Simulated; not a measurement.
Someone proposes this structure and relaxes it. CH2N (intended: SMILES C=[N]), every atom displaced at random, sigma 0.40 A.

```xyz
4

C      0.5114    -0.6491     0.8928
N      0.8929     0.1566    -0.4064
H     -0.6333    -0.7514    -0.4373
H     -0.7709     1.2439    -0.0491
```
Charge 0, spin multiplicity 2.

Problem. What does the optimisation end at, by frozen-core CCSD(T)/def2-TZVP, unrestricted as run?

Solution. After 27 energy evaluations the energy has fallen by 145.1 kcal/mol and it ends as separated CHN + H (closest contact H3···H4 3.8 Å). Against the start: Newly counted as bonds: N2–H3 (1.78 → 1.00 Å). The end point (Cs): not proven a minimum (small imaginary modes left: 12i cm⁻¹).

Final geometry:
```xyz
4

C      1.2266    -1.0355     0.9388
N      0.5581    -0.8499    -0.0087
H     -0.0104    -0.6900    -0.8152
H     -1.7743     2.5754    -0.1149
```

Another start of this set ends 12.9 kcal/mol lower at this level (bonds 1 C–N, 2 H–N; C2v). At the end point <S²> of the reference = 0.75. Which piece holds the spin is not read from the run. Distances between the pieces and their soft modes are only loosely converged. Bonds are judged by distance (1.2 times the sum of covalent radii, 1.32 for bridging hydrogen, 1.5 where pieces are held stiffly; atoms across a flat four-ring of two O, N, S or halogen bridges, and doubly bridged s-block atoms, are not joined).
